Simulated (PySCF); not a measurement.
B2O2, triplet, at the geometry optimised at the base level (a higher spin typed on purpose: for a closed-shell molecule this is an excited state). Base run: B3LYP/STO-3G, frequencies (PySCF).

PySCF was given this input:
```python
from pyscf import gto, scf, dft
from pyscf.hessian import thermo

mol = gto.Mole()
mol.atom = '''
    O    -1.69654679   -0.02720091   -0.80513285
    B    -0.96544847   -0.02758775    0.37114567
    B     0.66857924    0.01134231    0.27462533
    O     1.88209006    0.03735431    0.40152597
'''
mol.basis = 'sto-3g'
mol.spin = 2
mol.verbose = 3
mol.build()

mf = dft.UKS(mol)
mf.xc = 'b3lyp'
mf.kernel()
hess = mf.Hessian().kernel()
freq = thermo.harmonic_analysis(mf.mol, hess)
print('frequencies / cm-1', freq['freq_wavenumber'].round(1))
th = thermo.thermo(mf, freq['freq_au'], 298.15, 101325)
thermo.dump_thermo(mf.mol, th)
```

The base run was repeated with changes; each row names its change, and settings that it needs were set with it.

```
change                                             lowest frequency (cm⁻¹, imaginary negative)  highest frequency (cm⁻¹)  ZPE (kcal/mol)  G - E (kcal/mol)  S (cal/mol/K)  symmetry number
-------------------------------------------------  -------------------------------------------  ------------------------  --------------  ----------------  -------------  ---------------
base                                                                                       185                      2066            7.35             -9.64           67.8                1
temperature (K) = 100                                                                      185                      2066            7.35              2.69           55.1                1
rotations projected out = off                                                              -39                      2066            7.41            -10.58           72.9                1
grids.level = 5                                                                            182                      2066            7.35             -9.65           67.8                1
pressure (Pa) = 1000000                                                                    185                      2066            7.35             -8.29           63.3                1
grids.level = 1                                                                            182                      2066            7.34             -9.67           67.9                1
geometry = optimised, then displaced by 0.05 Å                                             297                      1752            7.14             -9.62           66.4                1
geometry = the start, not optimised at this level                                         -874                      2059            5.12            -10.80           61.9                2
basis, same geometry = cc-pVDZ                                                             215                      1918            6.92            -10.02           67.6                1
```

Harmonic values, unscaled, for an ideal gas; the base geometry was optimised at the base level, and rows that don't name a geometry use it.

Open shells are given as the SCF converged; they aren't shown to be the lowest states, and a large step between rows can be another state.
